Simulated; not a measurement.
Task: All-electron atom: Cm+ in [Rn] 5f6.5 7s2 7p0.5 (fractional occupations, a model configuration). Method: Dirac Kohn-Sham, LDA (Slater exchange, Perdew-Wang correlation), spin-unpolarised, spherical densities, finite nucleus; open shells fill j = l - 1/2 first; Fermi nuclear charge, rms radius 5.8153 fm; computed with a radial shooting solver on a logarithmic mesh with Libxc functionals. Some entries of the table are withheld. Estimate them.

orbital  occ.  eigenvalue (hartree)  <1/r> (bohr^-1)  <r> (bohr)
1s1/2       2             -4714.201            132.3     0.01282
2s1/2       2             -895.4987            33.78     0.05293
2p1/2       2             -866.1682            33.81     0.04256
2p3/2       4             -692.1944            23.94     0.05334
3s1/2       2             -229.5334            12.23      0.1381
3p1/2       2             -215.8647            12.16      0.1293
3p3/2       4             -175.3386            9.542      0.1486
3d3/2       4             -153.4926            9.449      0.1278
3d5/2       6             -145.4664            8.945      0.1334
4s1/2       2             -60.28919            5.254      0.2989
4p1/2       2             -53.99603            5.151      0.2962
4p3/2       4             -43.19340            4.248      0.3340
4d3/2       4             -33.13206            4.074      0.3288
4d5/2       6             -31.17385            3.896      0.3399
4f5/2       6             -17.91271            3.647      0.3251
4f7/2       8             -17.38385            3.580      0.3304
5s1/2       2             -14.06725            2.368      0.6138
5p1/2       2             -11.52757            2.259         (1)
5p3/2       4              -8.81897            1.917         (2)
5d3/2       4              -5.07694            1.698      0.7890
5d5/2       6              -4.67214            1.629      0.8167
6s1/2       2              -2.44198            1.003       1.340
6p1/2       2              -1.67901           0.8949       1.484
6p3/2       4              -1.22409           0.7507       1.723
5f5/2       6              -0.67320              (3)       1.183
5f7/2     0.5              -0.62004              (4)       1.216
7s1/2       2              -0.42869           0.3754       3.361
7p1/2     0.5              -0.28095           0.3090       4.046
7p3/2       0              -0.22959           0.2690       4.622

Result: 
(1) 5p1/2 <r> (bohr): 0.6346
(2) 5p3/2 <r> (bohr): 0.7147
(3) 5f5/2 <1/r> (bohr^-1): 1.124
(4) 5f7/2 <1/r> (bohr^-1): 1.093

Time and hardware: the run behind this took 0.27 s of wall time on one thread (processor not recorded).
